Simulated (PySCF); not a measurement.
B(H)3(PH3) (BH₆P), SMILES B.P (of its parts, which are bonded in the computed structure), neutral, multiplicity 1.

The structure is a stationary point at B3LYP-D3(BJ)/def2-TZVP. The isomer is the one that the SMILES or the coordinates give; other isomers of the formula were not compared.

The numbers are results of PySCF with PBE/def2-TZVPD, not measurements.

Isolated molecule, no solvent.

Q: Estimate the frontier levels, gap, dipole moment and polarisability. (Estimate from the structure and the level; the computed values follow.)

A: 
```yaml
highest_occupied_level: -7.30 eV
lowest_empty_level: -0.85 eV
orbital_gap: 6.45 eV
dipole_moment: 3.82 D
quadrupole, principal values (traceless, Buckingham form, about the centre of nuclear charge): -3.51, 1.76, 1.76 D·Å
mean_static_polarisability: 49.6 bohr³ (7.35 Å³)
polarisability_principal_values: 43.8, 43.8, 61.2 bohr³
```
